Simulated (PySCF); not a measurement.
¹⁷O chemical shifts

PySCF 2.14.0 with density-fitted response routines calculation with PBE0/pcSseg-1 with gauge-including orbitals and GFN2-xTB geometry; no solvent, averaged over atoms made equivalent by symmetry, fast rotation or ring inversion, one computed conformer, non-relativistic Hamiltonian.

Shieldings were converted by a linear fit to measured shifts: ¹⁷O: δ = 266.70 − 0.911σ (rms 10.7 ppm, 155 shifts, 12.2 ppm with the 3 outliers that the fit left out vs liquid water, solution or neat liquid). Occasional misses reach two or three times the rms, and more in compound classes unlike the fitted ones.

Question: Give the ¹⁷O shifts of `Cc1ocpc1F`, `COCC(=C=O)OC`, `OC1CCCCC1`, `C=C(CO)CCC`, `C=C([SiH2]OC(C)=S)[S@@](C)=O`, `COC(=O)[Si@@H]1C[SiH2][C@H](F)C1`, `C[C@H]1CCCOC1`, `CCN(S(C)(=O)=O)S(=O)(=O)F`.

Answer: 
```
                                                                     compound                 environment  δ (ppm)
                                                                    Cc1ocpc1F        aromatic ring oxygen    268.0
                           [CH3:1][O:2][CH2:3][C:4](=[C:5]=[O:6])[O:7][CH3:8]         O6: carbonyl oxygen    407.1
                           [CH3:1][O:2][CH2:3][C:4](=[C:5]=[O:6])[O:7][CH3:8]            O2: ether oxygen     -1.0
                           [CH3:1][O:2][CH2:3][C:4](=[C:5]=[O:6])[O:7][CH3:8]            O7: ether oxygen    -31.3
                                                                    OC1CCCCC1              alcohol oxygen     31.6
                                                                   C=C(CO)CCC              alcohol oxygen      5.9
      [CH2:1]=[C:2]([SiH2:3][O:4][C:5]([CH3:6])=[S:7])[S@@:8]([CH3:9])=[O:10]  O4: oxygen bonded to C, Si    195.3
      [CH2:1]=[C:2]([SiH2:3][O:4][C:5]([CH3:6])=[S:7])[S@@:8]([CH3:9])=[O:10]             O10: S=O oxygen     18.6
    [CH3:1][O:2][C:3](=[O:4])[Si@@H:5]1[CH2:6][SiH2:7][C@H:8]([F:9])[CH2:10]1   O4: ester carbonyl oxygen    431.2
    [CH3:1][O:2][C:3](=[O:4])[Si@@H:5]1[CH2:6][SiH2:7][C@H:8]([F:9])[CH2:10]1     O2: ester alkoxy oxygen    157.1
                                                                C[C@H]1CCCOC1                ether oxygen     10.0
[CH3:1][CH2:2][N:3]([S:4]([CH3:5])(=[O:6])=[O:7])[S:8](=[O:9])(=[O:10])[F:11]       O6/7: S=O oxygen (×2)    182.2
[CH3:1][CH2:2][N:3]([S:4]([CH3:5])(=[O:6])=[O:7])[S:8](=[O:9])(=[O:10])[F:11]      O9/10: S=O oxygen (×2)    173.4
```

Timing: 8 timed runs behind this (PBE0/pcSseg-1 NMR shielding; inputs of 11 to 21 atoms) took 24 s to 2.2 min of wall time each (median 49 s), on one thread of Arm Neoverse N1 or Arm Neoverse V2 (where recorded). Some hosts were shared with other jobs.
